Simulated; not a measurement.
Input (wB97M-V/def2-TZVPD):

Input:
```yaml
crystal:
  periodic: [false, false, false]
  atoms:
    - {symbol: Cr, position_ang: [0.07653678, -0.02633178, -0.01959061]}
    - {symbol: O, position_ang: [1.49780103, -0.51530484, -0.38338210]}
    - {symbol: F, position_ang: [-0.64881483, -0.38125063, 1.52858690]}
    - {symbol: F, position_ang: [-0.88666194, 0.90951747, -1.13556119]}
basis:
  gaussian:
    orbitals: def2-TZVPD
hamiltonian:
  xc: {name: wB97M-V}
total_charge: -1
magnetization: {spin_polarized: true, initial_magnetization: 3}
```

End of the output:

```
integrals: 0.12 GiB planned
1047 factors; their error is unknown
integrals: 0.15 GiB planned
258 factors; integrals over basis functions are off by at most 3.1e-5 eV
mean field: 1.45 GiB planned
mean field evaluation 1: about -35900.2994 eV, gradient 3.9e1 eV
mean field evaluation 2: about -35844.7299 eV, gradient 1.6e2 eV
mean field evaluation 4: about -35906.1518 eV, gradient 5.6e0 eV
mean field evaluation 8: about -35906.3654 eV, gradient 3.6e-1 eV
mean field evaluation 16: about -35906.4350 eV, gradient 6.8e-3 eV
mean field evaluation 32: about -35905.8014 eV, gradient 4.7e0 eV
mean field -35906.43498572 eV, -1319.5371474695 hartree, gradient 1.7e-5 eV, S^2 3.777581; 2 other end points of the search recorded, 0 dependent functions left out
reference -35906.43504230 eV, -1319.5371495486 hartree; 27, 24 occupied and 141, 144 virtual orbitals, 1047 factors
Total energy: -35906.43504230 eV, -1319.5371495486 hartree
```

This state (charge -1, quartet) is run at the relaxed geometry of the species with charge 0 and multiplicity 3.
